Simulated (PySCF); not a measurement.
# Telling isomers of C7H14 apart by NMR

Theory: shieldings: GIAO PBE0/pcSseg-1, geometry: GFN2-xTB, in PySCF 2.14.0 with density-fitted response routines (one computed conformer, no solvent, relativity neglected, rapidly exchanging positions averaged).

Chemical shifts δ = σref − σ; ¹H (31.72 ppm) and ¹³C (186.93 ppm) against TMS, all at this level. Where no couplings were computed, multiplicities follow the n + 1 count of equivalent neighbours, and m marks all less simple cases (inequivalent or close neighbours, rings, F or P nearby). Shifts are as computed. Against solution values, carbons near 30 ppm lie about +3 ppm off and those near 130 ppm about +5 ppm. Of 1211 compounds with measured shifts, 218 miss one by over three times the rms of a fit or turn the order of signals round; such compounds aren't used in these exercises.

(1) Tabulate the signals of `C/C=C(/C)CCC`, `C=C(C)CC(C)C` and their relative energies.

(2) What is the quickest way to tell C/C=C(/C)CCC from C=C(C)CC(C)C?

## Answers

(1) 
```tsv
SMILES	carbon types	δC	δH	E rel. (kcal/mol)
C/C=C(/C)CCC	1×C 1×CH 2×CH2 3×CH3	144.0, 126.7, 38.2, 28.1, 27.3, 17.4, 16.8	5.51 (q, 1H), 1.95 (t, 2H), 1.82 (s, 3H), 1.73 (d, 3H), 1.33 (m, 2H), 1.04 (t, 3H)	0.0
C=C(C)CC(C)C	1×C 1×CH 2×CH2 3×CH3	154.0, 118.7, 52.7, 29.2, 24.6, 24.2	5.10 (m, 1H), 5.02 (m, 1H), 1.91 (d, 2H), 1.80 (s, 3H), 1.57 (m, 1H), 0.92 (d, 6H)	0.3
```

Energies are electronic energies at PBE0/pcSseg-1 on these geometries, without zero-point or thermal terms, each for the one conformer computed, which needn't be the lowest.

(2) Count the carbon signals: 7 against 6. The first has an alkene CH at 126.7 ppm, the second a terminal =CH2 carbon at 118.7 ppm. Their most deshielded carbons lie at 144.0 and 154.0 ppm. In the proton spectra the most deshielded non-exchanging signals are 5.51 (q, 1H) and 5.10 (m, 1H).

Of two timed runs behind this (PBE0/pcSseg-1 NMR shielding; inputs of 21 atoms), the shorter took 53 s of wall time and the longer 65 s, on one thread of Arm Neoverse N1 or Intel Xeon Platinum 8259CL. The hosts were shared, so the times are rough.
